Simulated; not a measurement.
`C=CCB(F)F` + CH₃SH → `CSB(F)F` + `C=CC`  (ligand exchange at a B–C bond)

Computed with an electronic-structure code on PBE0-D4/def2-TZVP structures; ΔE is electronic, products minus reactants. CBS: MP2 limit from def2 TZ/QZ plus the TZ coupled-cluster correction, frozen cores. This one scheme is used for every species. Functionals use def2-TZVPP. One conformer a species, not always the lowest.

| species | RPA@PBE/def2-TZVPP energy (Eh) |
| --- | --- |
| `C=CCB(F)F` | -341.98229 |
| CH₃SH | -438.36377 |
| `CSB(F)F` | -662.41033 |
| `C=CC` | -117.95670 |

(1) Work out ΔE.

(2) What do rigid-rotor, harmonic-oscillator terms from PBE0-D4/def2-TZVP frequencies (298.15 K, 1 bar) make of the CCSD(T)/CBS value? (An estimate is asked.)

Largest T1 diagnostic among the species: 0.012.

Results:

(1) ΔE = (-662.41033) + (-117.95670) − (-341.98229) − (-438.36377) = -0.02097 Eh = -55.1 kJ/mol. CCSD(T)/CBS gives -57.1 kJ/mol.

(2) The calculation gave: ΔZPE = +6.5 kJ/mol, ΔH = -50.9 kJ/mol, ΔS = -4 J/(mol·K), ΔG = -49.7 kJ/mol. Modes under 50 cm⁻¹ make the entropy rough.

In def2-TZVPP, CCSD(T) changes the Hartree–Fock value by −3.9 kJ/mol (the triples alone add −2.2 kJ/mol) and MP2 changes it by −7.4 kJ/mol. From BLYP to BHLYP (50 % exact exchange), in def2-TZVPP and without D4, ΔE moves by +4.5 kJ/mol.

Wall-clock times of runs on species here (6 to 11 atoms): PBE0-D4/def2-TZVPP single point (4 runs), 0.35 to 3.3 s each on 2 to 4 threads; PBE0-D4/def2-TZVP vibrational analysis (4 runs), 7.5 to 80 s each on 2 to 4 threads, plus one NVIDIA H100 GPU for one of the runs. They ran on various AMD EPYC and Intel Xeon processors (where recorded). Some hosts and some GPUs were shared with other jobs. The program was a development build.
